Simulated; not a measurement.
Reactions of `F[SiH2]Cl`.

Program: an electronic-structure code. Geometries: PBE0-D4/def2-TZVP. ΔE: electronic, gas phase. CCSD(T)/CBS is the MP2 limit (def2-TZVPP, def2-QZVPP) plus CCSD(T) − MP2 in def2-TZVPP, frozen cores. Small cases extrapolate CCSD(T) itself. Functionals use def2-TZVPP. Open shells (•) are unrestricted, without spin–orbit coupling. Spin–orbit coupling would lower the free atoms: a little for F. For Ge outer-core shells are correlated without core-valence functions, so the limit isn't a true one: a few kJ/mol of doubt a bond, and 10 to 20 or more in all where bonds break to atoms. Scalar relativity is left out up to krypton. Each species was taken in one conformer, which may not be the lowest.

| reaction | PBE-D4 (kJ/mol) | B2PLYP (kJ/mol) | PBE0-D4 (kJ/mol) | MP2/CBS(def2) (kJ/mol) | CCSD(T)/CBS(def2) (kJ/mol) |
| --- | --- | --- | --- | --- | --- |
| `F[SiH2]Cl` + `F[C](F)F`• → `F[SiH]Cl`• + `FC(F)F` | -65 | -58 | -61 | -65 | -60 |
| `F[SiH2]Cl` + `CN[SiH2]F` → `CN([SiH2]F)[SiH2]Cl` + H–F | 70 | 84 | 69 | 66 | 70 |
| `F[SiH2]Cl` + `N=C(N)S` → `N=C(S)N[SiH2]F` + HCl | 38 | 37 | 38 | 34 | 32 |
| `F[SiH2]Cl` + `OBS` → `F[SiH2]OBS` + HCl | 5 | -4 | 2 | -2 | -5 |
| `F[SiH2]Cl` + `BNCC` → `BN(CC)[SiH2]Cl` + H–F | 90 | 103 | 88 | 83 | 87 |
| `F[SiH2]Cl` → `F[Si]Cl` + H₂ | 147 | 158 | 168 | 174 | 167 |
| `F[SiH2]Cl` + F• → `F[SiH]Cl`• + H–F | -207 | -173 | -178 | -205 | -177 |
| `F[SiH2]Cl` + `C[CH2][Zn][CH3]` → `[CH3][Zn][SiH2]Cl` + `CCF` | 142 | 164 | 145 | 185 | 167 |
| `F[SiH2]Cl` + `[NH2][GeH3]` → `Cl[SiH2][NH][GeH3]` + H–F | 60 | 70 | 58 | 56 | 59 |
| `F[SiH2]Cl` → HCl + `F[SiH]` | 299 | 303 | 314 | 329 | 312 |

Largest T1 diagnostic: 0.015, for `F[SiH]`.

Extrapolated directly: `F[SiH2]Cl` → `F[Si]Cl` + H₂; `F[SiH2]Cl` + F• → `F[SiH]Cl`• + H–F; `F[SiH2]Cl` → HCl + `F[SiH]`.

Wall times of runs on species here (2 to 15 atoms): PBE-D4/def2-TZVPP single point (22 runs), 0.1 to 6 s each on 2 to 4 threads, plus one NVIDIA H100 GPU for 2 of the runs; PBE0-D4/def2-TZVP vibrational analysis (18 runs), 0.15 s to 3.2 min each on 2 to 4 threads, plus one NVIDIA H100 GPU for one of the runs. They ran on various AMD EPYC, Arm Neoverse and Intel Xeon processors (where recorded). Some hosts and some GPUs were shared, so the times are rough. The program was a development build.
